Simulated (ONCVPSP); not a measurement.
Varying the ONCV potential for Bk (Z = 97)

Base potential:

```json
{
 "Element": "berkelium",
 "Generator": "ONCVPSP 4.0.1",
 "Type": "optimised norm-conserving Vanderbilt (ONCV)",
 "Functional": "PBE",
 "Relativity": "scalar-relativistic",
 "Frozen core": "[Xe] 4f14 5d10",
 "Valence charge": "19",
 "Reference configuration": "5f9 6s2 6p6 6d1 7s1",
 "Partial waves": "6s+7s: rc 1.85 bohr, ncon 3, nbas 6, qcut 6.5 1/bohr, 2 projectors; 6p: rc 2.70 bohr, ncon 4, nbas 8, qcut 6 1/bohr, 2 projectors, debl 3.4 Ha; 6d: rc 3.05 bohr, ncon 4, nbas 7, qcut 2.9 1/bohr, 3 projectors, debl 3.3 Ha; 5f: rc 1.05 bohr, ncon 5, nbas 10, qcut 11.5 1/bohr, 1 projector",
 "Local potential": "polynomial inside 1.05 bohr (lpopt 1, dvloc0 0 Ha)",
 "Core correction": "polynomial model core, fcfact 0.75"
}
```

All-electron outer shells of the reference configuration (PBE, scalar-relativistic, ld1.x):

| shell | level (eV) | outermost node (bohr) | outermost maximum (bohr) |
| --- | --- | --- | --- |
| 5d | -121.18 | 0.39 | 0.71 |
| 6s | -54.19 | 0.70 | 1.21 |
| 6p | -23.51 | 0.80 | 1.47 |
| 7s | -3.93 | 1.59 | 3.36 |
| 5f | -3.35 | 0.39 | 0.89 |
| 6d | -0.88 | 0.96 | 2.46 |

Cutoffs, loose and tight: the cutoffs (Ha) at which the residual kinetic energy of the hardest occupied pseudo-wave falls to 1 and 0.1 mHa per electron. They do not see the model core or the augmentation charge, which bear on the density cutoff. Test errors are all-electron minus pseudo excitation energies from the reference, over the configurations 5f9 6s2 6p6 6d0 7s2; 5f9 6s2 6p6 6d0 7s1; 5f9 6s2 6p6 6d0 7s0; 5f8 6s2 6p6 6d1 7s2. A dash means not determined; rows that change the core or the reference have their own tests. The largest error is taken over the tests solved by every variant that gives reliable tests at all: 5f8 6s2 6p6 6d1 7s2; 5f9 6s2 6p6 6d0 7s1; 5f9 6s2 6p6 6d0 7s2.

1 further variants are left out, since the program set their typed debl aside.

A true bound ghost makes a file unfit for plane-wave use even where its test errors are small: the radial tests pick states by their node count and pass the ghost by.

```csv
change,outcome,"cutoff, loose","cutoff, tight",bound ghosts,GHOST(+) flags above zero,largest test error (meV)
base,generated,103 Ha,347 Ha,s,"p, d",+45
"local potential polynomial inside 1.05 bohr (lpopt 1, dvloc0 3.5 Ha)",generated,103 Ha,347 Ha,s,"p, d",+45
f: nproj 0; local potential the f channel,generated,103 Ha,347 Ha,"s, p","s, d",+44
d: rc 2.56,generated,103 Ha,347 Ha,s,"p, d",+53
"p: ncon 3, nbas 7",generated,103 Ha,347 Ha,s,"p, d",+44
```

Task: What comes out with this change to the base: reference 5f9 6s2 6p6 7s1; wave 6d: rc 3.05 bohr, ncon 4, nbas 7, qcut 2.9 1/bohr, 3 projectors, debl 3.3 Ha becomes d scattering state at 0.27 Ha: rc 3.05 bohr, ncon 4, nbas 7, qcut 2.9 1/bohr, 3 projectors, debl 3.3 Ha?

Result: outcome: generated, projector energies reset by the program; cutoff, loose: 103 Ha; cutoff, tight: 346 Ha; bound ghosts: s; GHOST(+) flags above zero: p, d; largest test error (meV): +55.

Task: What comes out with this change to the base: f: qcut 14.6?

Result: outcome: generated; cutoff, loose: 83 Ha; cutoff, tight: 96 Ha; bound ghosts: s; GHOST(+) flags above zero: p, d; largest test error (meV): +45.

Task: What comes out with this change to the base: d: qcut 2.4?

Result: outcome: generated; cutoff, loose: 103 Ha; cutoff, tight: 347 Ha; bound ghosts: s; GHOST(+) flags above zero: p, d; largest test error (meV): +38.

Cost: 8 timed runs behind this took 8.2 to 8.9 s of wall time each (median 8.5 s), on one thread (processor not recorded).
